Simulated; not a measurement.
Calculated with an electronic-structure code (gas phase, PBE0-D4/def2-TZVP geometries, no zero-point term in ΔE). CCSD(T)/CBS adds triple-zeta CCSD(T) − MP2 to the extrapolated MP2 energy (def2 sets, frozen cores). Functionals use def2-TZVPP. B3LYP here is the variant with VWN-RPA as its local correlation; programs differ in this. Elements past krypton have def2 core potentials. For Ge, Sn outer-core shells are correlated without core-valence functions, which leaves a few kJ/mol of doubt a bond. Scalar relativity is left out up to krypton. One conformer a species, not always the lowest.

Reaction (redistribution): `[CH3][AlH][SiH2][SnH3]` + `O[SiH2][S][GeH3]` → `[CH3][AlH][S][GeH3]` + `O[SiH2][SiH2][SnH3]`

| level | ΔE (kcal/mol) | difference from CCSD(T)/CBS |
| --- | --- | --- |
| r2SCAN-D4 | -10.8 | -0.3 |
| B3LYP-D4 | -11.1 | -0.6 |
| B2PLYP | -10.2 | 0.3 |
| r2SCAN | -10.6 | -0.1 |
| PBE0 | -9.5 | 1.0 |
| HF/def2-TZVPP | -9.8 | 0.7 |
| SCS-MP2/def2-TZVPP | -10.3 | 0.2 |
| CCSD/def2-TZVPP | -10.2 | 0.3 |
| CCSD(T)/def2-TZVPP | -10.4 | 0.1 |
| HF/def2-QZVPP | -9.7 | 0.8 |
| CCSD(T)/CBS | -10.5 | 0 |

Largest T1 diagnostic among the species: 0.013.

The D4 term adds −1.2 kcal/mol with B3LYP and −0.7 kcal/mol with PBE0; it sums over pairs of atoms, weighted by their polarisabilities, and B3LYP, whose exchange is more repulsive, gets the larger term.

CCSD(T)/CBS has its own doubt, a few kJ/mol and more with outer-core shells, so smaller differences from it don't rank the levels.

Wall-clock times of runs on species here (10 to 13 atoms): PBE0-D4/def2-TZVPP single point (4 runs), 1.2 to 3.8 s each; B3LYP-D4/def2-TZVPP single point (4 runs), 1.9 to 6 s each; PBE0-D4/def2-TZVP relaxation (4 runs), 17 s to 2.1 min each; CCSD(T)/def2-TZVPP single point (4 runs), 47 s to 4.1 min each. They ran on 4 threads of various AMD EPYC, Arm Neoverse and Intel Xeon processors. The hosts were shared, and the program was a development build.
